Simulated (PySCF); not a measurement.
PySCF input for Ga(F)(Cl)(OH) (ClFGaHO), SMILES [F][Ga]([Cl])[OH], PBE0/def2-TZVPD. Geometry optimised at ωB97X-D3(BJ)/def2-SVP. The values are those of a single conformer.

```python
import numpy as np
from pyscf import gto, scf, dft, lo
from pyscf.data import radii
from pyscf.prop.polarizability import rks as pol

mol = gto.M(
    atom='''
    Ga   -0.00609662    0.28725356   -0.00000000
    F    -1.56892683    1.06319472    0.00000000
    Cl    0.08453747   -1.81994108    0.00000000
    O     1.44948146    1.27957408   -0.00000000
    H     1.27634813    2.22879266    0.00000001
    ''',
    basis='def2-TZVPD',
    charge=0,
    spin=0,
    symmetry=True,
    max_memory=1600,
    verbose=4,
)
mf = dft.RKS(mol, xc='pbe0').density_fit(auxbasis='def2-universal-jkfit')
mf.grids.level = 3
mf.conv_tol = 1e-10
mf.max_cycle = 100
mf.kernel()
mf.analyze()

# [left out here: the lines that compute and print the populations, bond orders and multipoles]
```

Log of the run:

```
PySCF version 2.14.0

[INPUT] verbose = 4
[INPUT] num. atoms = 5
[INPUT] num. electrons = 66
[INPUT] charge = 0
[INPUT] spin (= nelec alpha-beta = 2S) = 0
[INPUT] symmetry True subgroup None
[INPUT] Mole.unit = angstrom
[INPUT] Symbol           X                Y                Z      unit          X                Y                Z       unit  Magmom
[INPUT]  1 Ga    -0.006096620000   0.287253560000   0.000000000000 AA   -0.011520942086   0.542830556706   0.000000000000 Bohr   0.0
[INPUT]  2 F     -1.568926830000   1.063194720000   0.000000000000 AA   -2.964842018182   2.009146837884   0.000000000000 Bohr   0.0
[INPUT]  3 Cl     0.084537470000  -1.819941080000   0.000000000000 AA    0.159752665564  -3.439190204045   0.000000000000 Bohr   0.0
[INPUT]  4 O      1.449481460000   1.279574080000   0.000000000000 AA    2.739122982035   2.418044567292   0.000000000000 Bohr   0.0
[INPUT]  5 H      1.276348130000   2.228792660000   0.000000010000 AA    2.411948405301   4.211807715841   0.000000018897 Bohr   0.0

nuclear repulsion = 364.65204911101
point group symmetry = Cs
symmetry origin: [ 3.14954351e-09 -6.29908704e-09  2.86322140e-10]
symmetry axis x: [1.00000000e+00 2.19775814e-09 3.13495348e-10]
symmetry axis y: [ 2.19775814e-09 -1.00000000e+00 -2.55875549e-10]
symmetry axis z: [-3.13495347e-10 -2.55875553e-10  1.00000000e+00]
num. orbitals of irrep A' = 128
num. orbitals of irrep A" = 61
number of shells = 67
number of NR pGTOs = 299
number of NR cGTOs = 189
basis = def2-TZVPD
ecp = {}


[settings echo left out]
init E= -2560.01478670676
HOMO (A') = -0.388592675488643  LUMO (A') = -0.112447190645263  gap/eV = 7.51430
cycle= 1 E= -2560.15127979817  delta_E= -0.136  |g|= 1.23  |ddm|= 2.02
HOMO (A") = -0.218235247393542  LUMO (A') = -0.0583715417048225  gap/eV = 4.35011
cycle= 2 E= -2559.60826326091  delta_E= 0.543  |g|= 2.22  |ddm|= 2.16
HOMO (A') = -0.338310908709076  LUMO (A') = -0.0738775981559954  gap/eV = 7.19560
[...]
MO #128 (A' #87), energy= 2.17584530495529 occ= 0
MO #129 (A' #88), energy= 2.21222406285638 occ= 0
MO #130 (A" #42), energy= 2.25845883980527 occ= 0
MO #131 (A' #89), energy= 2.27033472874637 occ= 0
MO #132 (A' #90), energy= 2.30633022986286 occ= 0
MO #133 (A" #43), energy= 2.31313983529206 occ= 0
MO #134 (A" #44), energy= 2.35427163892717 occ= 0
MO #135 (A" #45), energy= 2.36182009362491 occ= 0
MO #136 (A' #91), energy= 2.36762096620574 occ= 0
MO #137 (A' #92), energy= 2.39370179792039 occ= 0
MO #138 (A" #46), energy= 2.42290342746042 occ= 0
MO #139 (A' #93), energy= 2.42661994657777 occ= 0
MO #140 (A' #94), energy= 2.52593515751717 occ= 0
MO #141 (A" #47), energy= 2.54140784075333 occ= 0
MO #142 (A' #95), energy= 2.55730100655613 occ= 0
MO #143 (A' #96), energy= 2.60447577985889 occ= 0
MO #144 (A' #97), energy= 2.74071674267474 occ= 0
MO #145 (A' #98), energy= 2.77915208129236 occ= 0
MO #146 (A" #48), energy= 2.84208071450004 occ= 0
MO #147 (A' #99), energy= 2.91953367627573 occ= 0
MO #148 (A' #100), energy= 2.93157730234143 occ= 0
MO #149 (A' #101), energy= 3.10769992726496 occ= 0
MO #150 (A" #49), energy= 3.36409102507932 occ= 0
MO #151 (A" #50), energy= 3.44146993487138 occ= 0
MO #152 (A' #102), energy= 3.46230231947955 occ= 0
MO #153 (A' #103), energy= 3.65046287348255 occ= 0
MO #154 (A' #104), energy= 3.78906302996167 occ= 0
MO #155 (A' #105), energy= 3.88542011267601 occ= 0
MO #156 (A' #106), energy= 4.24321161912607 occ= 0
MO #157 (A' #107), energy= 4.31557133068417 occ= 0
MO #158 (A' #108), energy= 4.41314918276746 occ= 0
MO #159 (A" #51), energy= 5.13726107068186 occ= 0
MO #160 (A' #109), energy= 5.19029515987818 occ= 0
MO #161 (A" #52), energy= 5.26773812825486 occ= 0
MO #162 (A' #110), energy= 5.27753945280779 occ= 0
MO #163 (A" #53), energy= 5.4252855121006 occ= 0
MO #164 (A' #111), energy= 5.48500464324803 occ= 0
MO #165 (A' #112), energy= 5.67525005071361 occ= 0
MO #166 (A' #113), energy= 6.25339568981242 occ= 0
MO #167 (A" #54), energy= 6.46536471509016 occ= 0
MO #168 (A" #55), energy= 6.55227697049438 occ= 0
MO #169 (A' #114), energy= 6.5906886742652 occ= 0
MO #170 (A' #115), energy= 6.85108505330611 occ= 0
MO #171 (A" #56), energy= 6.90571223084481 occ= 0
MO #172 (A' #116), energy= 6.90633546514686 occ= 0
MO #173 (A" #57), energy= 6.91685495783383 occ= 0
MO #174 (A' #117), energy= 6.94849336904023 occ= 0
MO #175 (A' #118), energy= 6.99045786954352 occ= 0
MO #176 (A" #58), energy= 6.9931840796488 occ= 0
MO #177 (A' #119), energy= 7.07775226416007 occ= 0
MO #178 (A' #120), energy= 7.12916486174092 occ= 0
MO #179 (A" #59), energy= 8.51077036197826 occ= 0
MO #180 (A' #121), energy= 8.52473185338321 occ= 0
MO #181 (A" #60), energy= 8.59119188289401 occ= 0
MO #182 (A' #122), energy= 8.67259031134088 occ= 0
MO #183 (A' #123), energy= 8.9380946668709 occ= 0
MO #184 (A" #61), energy= 10.8383355689416 occ= 0
MO #185 (A' #124), energy= 10.9204265211928 occ= 0
MO #186 (A' #125), energy= 11.2345083785228 occ= 0
MO #187 (A' #126), energy= 25.3426686662315 occ= 0
MO #188 (A' #127), energy= 43.8102165560256 occ= 0
MO #189 (A' #128), energy= 57.2170197770626 occ= 0
 ** Mulliken pop on meta-lowdin orthogonal AOs  **
 ** Mulliken pop  **
pop of  0 Ga 1s           1.99997
pop of  0 Ga 2s           1.99958
pop of  0 Ga 3s           1.99456
pop of  0 Ga 4s           0.71041
pop of  0 Ga 5s           0.00937
pop of  0 Ga 6s           0.00072
pop of  0 Ga 7s           0.00116
pop of  0 Ga 2px          1.99996
pop of  0 Ga 2py          1.99996
pop of  0 Ga 2pz          1.99996
pop of  0 Ga 3px          1.99983
pop of  0 Ga 3py          1.99982
pop of  0 Ga 3pz          1.99982
pop of  0 Ga 4px          0.37471
pop of  0 Ga 4py          0.44125
pop of  0 Ga 4pz          0.28425
pop of  0 Ga 5px          0.01169
pop of  0 Ga 5py          0.01314
pop of  0 Ga 5pz          0.00422
pop of  0 Ga 6px          0.00020
pop of  0 Ga 6py          0.00024
pop of  0 Ga 6pz          0.00029
pop of  0 Ga 3dxy         1.99795
pop of  0 Ga 3dyz         1.99929
pop of  0 Ga 3dz^2        1.99663
pop of  0 Ga 3dxz         1.99964
pop of  0 Ga 3dx2-y2      1.99860
pop of  0 Ga 4dxy         0.00414
pop of  0 Ga 4dyz         0.00370
pop of  0 Ga 4dz^2        0.00093
pop of  0 Ga 4dxz         0.00420
pop of  0 Ga 4dx2-y2      0.00424
pop of  0 Ga 5dxy         0.00118
pop of  0 Ga 5dyz         0.00201
pop of  0 Ga 5dz^2        0.00033
pop of  0 Ga 5dxz         0.00225
pop of  0 Ga 5dx2-y2      0.00112
pop of  0 Ga 6dxy         0.00082
pop of  0 Ga 6dyz         0.00023
pop of  0 Ga 6dz^2        0.00016
pop of  0 Ga 6dxz         0.00015
pop of  0 Ga 6dx2-y2      0.00081
pop of  0 Ga 7dxy         0.00059
pop of  0 Ga 7dyz         0.00025
pop of  0 Ga 7dz^2        0.00010
pop of  0 Ga 7dxz         0.00007
pop of  0 Ga 7dx2-y2      0.00009
pop of  0 Ga 4f-3         0.00164
pop of  0 Ga 4f-2         0.00108
pop of  0 Ga 4f-1         0.00070
pop of  0 Ga 4f+0         0.00153
pop of  0 Ga 4f+1         0.00032
pop of  0 Ga 4f+2         0.00081
pop of  0 Ga 4f+3         0.00279
pop of  1 F 1s            1.99997
pop of  1 F 2s            1.86076
pop of  1 F 3s            0.00227
pop of  1 F 4s            0.00074
pop of  1 F 5s            0.00061
pop of  1 F 6s            0.00038
pop of  1 F 2px           1.80448
pop of  1 F 2py           1.90610
pop of  1 F 2pz           1.91875
pop of  1 F 3px           0.00135
pop of  1 F 3py           0.00265
pop of  1 F 3pz           0.00227
pop of  1 F 4px           0.00078
pop of  1 F 4py           0.00093
pop of  1 F 4pz           0.00076
pop of  1 F 5px           0.00052
pop of  1 F 5py           0.00077
pop of  1 F 5pz           0.00091
pop of  1 F 3dxy          0.00199
pop of  1 F 3dyz          0.00026
pop of  1 F 3dz^2         0.00076
pop of  1 F 3dxz          0.00111
pop of  1 F 3dx2-y2       0.00161
pop of  1 F 4dxy          0.00074
pop of  1 F 4dyz          0.00011
pop of  1 F 4dz^2         0.00035
pop of  1 F 4dxz          0.00035
pop of  1 F 4dx2-y2       0.00059
pop of  1 F 5dxy          0.00017
pop of  1 F 5dyz          0.00008
pop of  1 F 5dz^2         0.00018
pop of  1 F 5dxz          0.00005
pop of  1 F 5dx2-y2       0.00024
pop of  1 F 4f-3          0.00005
pop of  1 F 4f-2          0.00001
pop of  1 F 4f-1          0.00001
pop of  1 F 4f+0          0.00001
pop of  1 F 4f+1          0.00002
pop of  1 F 4f+2          0.00001
pop of  1 F 4f+3          0.00002
pop of  2 Cl 1s           1.99999
pop of  2 Cl 2s           1.99975
pop of  2 Cl 3s           1.83711
pop of  2 Cl 4s           0.00206
pop of  2 Cl 5s           0.00078
pop of  2 Cl 6s           0.00026
pop of  2 Cl 2px          1.99994
pop of  2 Cl 2py          1.99992
pop of  2 Cl 2pz          1.99994
pop of  2 Cl 3px          1.92880
pop of  2 Cl 3py          1.56848
pop of  2 Cl 3pz          1.89515
pop of  2 Cl 4px          0.00121
pop of  2 Cl 4py          0.00168
pop of  2 Cl 4pz          0.00096
pop of  2 Cl 5px          0.00048
pop of  2 Cl 5py          0.00052
pop of  2 Cl 5pz          0.00047
pop of  2 Cl 6px          0.00022
pop of  2 Cl 6py          0.00015
pop of  2 Cl 6pz          0.00028
pop of  2 Cl 7px          0.00006
pop of  2 Cl 7py          0.00010
pop of  2 Cl 7pz          0.00007
pop of  2 Cl 3dxy         0.00297
pop of  2 Cl 3dyz         0.00364
pop of  2 Cl 3dz^2        0.00229
pop of  2 Cl 3dxz         0.00003
pop of  2 Cl 3dx2-y2      0.00750
pop of  2 Cl 4dxy         0.00036
pop of  2 Cl 4dyz         0.00041
pop of  2 Cl 4dz^2        0.00025
pop of  2 Cl 4dxz         0.00003
pop of  2 Cl 4dx2-y2      0.00074
pop of  2 Cl 5dxy         0.00021
pop of  2 Cl 5dyz         0.00006
pop of  2 Cl 5dz^2        0.00011
pop of  2 Cl 5dxz         0.00005
pop of  2 Cl 5dx2-y2      0.00012
pop of  2 Cl 4f-3         0.00043
pop of  2 Cl 4f-2         0.00000
pop of  2 Cl 4f-1         0.00022
pop of  2 Cl 4f+0         0.00008
pop of  2 Cl 4f+1         0.00001
pop of  2 Cl 4f+2         0.00016
pop of  2 Cl 4f+3         0.00023
pop of  3 O 1s            1.99996
pop of  3 O 2s            1.65993
pop of  3 O 3s            0.00261
pop of  3 O 4s            0.00115
pop of  3 O 5s            0.00065
pop of  3 O 6s            0.00020
pop of  3 O 2px           1.73007
pop of  3 O 2py           1.42633
pop of  3 O 2pz           1.85722
pop of  3 O 3px           0.00305
pop of  3 O 3py           0.00332
pop of  3 O 3pz           0.00377
pop of  3 O 4px           0.00118
pop of  3 O 4py           0.00087
pop of  3 O 4pz           0.00115
pop of  3 O 5px           0.00080
pop of  3 O 5py           0.00040
pop of  3 O 5pz           0.00118
pop of  3 O 3dxy          0.00313
pop of  3 O 3dyz          0.00043
pop of  3 O 3dz^2         0.00247
pop of  3 O 3dxz          0.00225
pop of  3 O 3dx2-y2       0.00274
pop of  3 O 4dxy          0.00056
pop of  3 O 4dyz          0.00018
pop of  3 O 4dz^2         0.00053
pop of  3 O 4dxz          0.00044
pop of  3 O 4dx2-y2       0.00032
pop of  3 O 5dxy          0.00014
pop of  3 O 5dyz          0.00017
pop of  3 O 5dz^2         0.00030
pop of  3 O 5dxz          0.00002
pop of  3 O 5dx2-y2       0.00065
pop of  3 O 4f-3          0.00029
pop of  3 O 4f-2          0.00001
pop of  3 O 4f-1          0.00023
pop of  3 O 4f+0          0.00011
pop of  3 O 4f+1          0.00009
pop of  3 O 4f+2          0.00002
pop of  3 O 4f+3          0.00010
pop of  4 H 1s            0.62657
pop of  4 H 2s            0.00592
pop of  4 H 3s            0.00528
pop of  4 H 2px           0.00233
pop of  4 H 2py           0.00117
pop of  4 H 2pz           0.00301
pop of  4 H 3px           0.00075
pop of  4 H 3py           0.00023
pop of  4 H 3pz           0.00025
 [note: PySCF takes these on meta-Lowdin orbitals]
 ** Mulliken atomic charges  **
charge of    0Ga =      1.12654
charge of    1F =     -0.51374
charge of    2Cl =     -0.25826
charge of    3O =     -0.70904
charge of    4H =      0.35449
Dipole moment(X, Y, Z, Debye):  0.63382,  1.08195,  0.00000
Mulliken charges [ 0.7237 -0.3313 -0.2595 -0.4358  0.3029] spin [0. 0. 0. 0. 0.]
lowdin charges [ 0.2249 -0.2744  0.2402 -0.2133  0.0226] spin [0. 0. 0. 0. 0.]
meta_lowdin charges [ 1.1265 -0.5137 -0.2583 -0.709   0.3545] spin [0. 0. 0. 0. 0.]
IAO charges [ 1.1992 -0.5345 -0.2813 -0.7594  0.3761] spin [0. 0. 0. 0. 0.]
bond order Ga1-F2: Mayer 0.923, Wiberg (Lowdin) 1.523
bond order Ga1-Cl3: Mayer 1.051, Wiberg (Lowdin) 1.885
bond order F2-Cl3: Mayer 0.029, Wiberg (Lowdin) 0.190
bond order Ga1-O4: Mayer 1.129, Wiberg (Lowdin) 1.492
bond order F2-O4: Mayer 0.010, Wiberg (Lowdin) 0.184
bond order Cl3-O4: Mayer 0.027, Wiberg (Lowdin) 0.213
bond order Ga1-H5: Mayer 0.028, Wiberg (Lowdin) 0.159
bond order O4-H5: Mayer 0.906, Wiberg (Lowdin) 1.299
dipole / D [0.6338 1.0819 0.    ] traceless quadrupole (Buckingham) / D A [[-9.261   3.6985  0.    ]
 [ 3.6985  4.1808  0.    ]
 [ 0.      0.      5.0802]]
ESP charges [ 0.9671 -0.4279 -0.2318 -0.7166  0.4092]
Isotropic polarizability 43.4571998313
Polarizability anisotropy 15.6561487434
 [note: both in bohr^3; this anisotropy is taken from the diagonal elements alone and leaves out the xy element, 1.469 bohr^3, so it is slightly below the rotation-invariant value]
```

Self-consistency was reached.
